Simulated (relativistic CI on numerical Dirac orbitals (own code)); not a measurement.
## Slater and spin-orbit integrals, Ds88+

These numbers are calculated, not measured: Dirac-Coulomb-Breit CI, orbitals from a KLI potential per configuration, model QED, unscaled Slater integrals (own radial code, finite nucleus).

Slater integrals F^k, G^k are unscaled and averaged over j, outside the closed core [Ne]; ζ comes from projecting the Hamiltonian with its Breit term on Σ l·s of the shell.

- 3s2 3p6 3d4: F^2(3d,3d) = 983150, F^4(3d,3d) = 634950, ζ(3d) = 1.499e+06 cm⁻¹; <r>(3d) = 0.1037, <r^2>(3d) = 0.01246 (bohr units).
- 3s2 3p5 3d5: ζ(3p) = 1.3792e+07, F^2(3d,3d) = 982590, F^4(3d,3d) = 634570, F^2(3p,3d) = 861270, G^1(3p,3d) = 919270, G^3(3p,3d) = 609130, ζ(3d) = 1.4929e+06 cm⁻¹; <r>(3p) = 0.1117, <r^2>(3p) = 0.0147, <r>(3d) = 0.1038, <r^2>(3d) = 0.01247 (bohr units).
- 3s2 3p4 3d6: F^2(3p,3p) = 838400, ζ(3p) = 1.3794e+07, F^2(3d,3d) = 982000, F^4(3d,3d) = 634160, F^2(3p,3d) = 861040, G^1(3p,3d) = 919380, G^3(3p,3d) = 609090, ζ(3d) = 1.4867e+06 cm⁻¹; <r>(3p) = 0.1118, <r^2>(3p) = 0.0147, <r>(3d) = 0.1038, <r^2>(3d) = 0.01249 (bohr units).

Q: Give the Racah parameters of the d shell in 3s2 3p6 3d4.

A: B = F²/49 − 5F⁴/441 = 12865 cm⁻¹ and C = 35F⁴/441 = 50393 cm⁻¹.

Averages of the first 10 configurations, taken without configuration mixing, which lowers the lowest level and can move excited configurations by several eV; other configurations of the list can lie among them:

```
 Configuration  Parity  States  Average energy above the lowest level (eV)
   3s2 3p6 3d4    even     210                                      1127.3
   3s2 3p5 3d5     odd    1512                                      2796.8
   3s2 3p4 3d6    even    3150                                      4480.5
    3s 3p6 3d5    even     504                                      4941.4
       3p6 3d6    even     210                                      8775.2
    3s 3p5 3d6     odd    2520                                      6608.1
3s2 3p6 3d3 4s    even     240                                      5628.7
3s2 3p6 3d3 4p     odd     720                                      6455.5
3s2 3p6 3d3 4d    even    1200                                      7117.4
3s2 3p5 3d4 4s     odd    2520                                      7284.0
```

Time and hardware: the calculation behind this needed 2.4 s of wall time on one thread (processor not recorded).
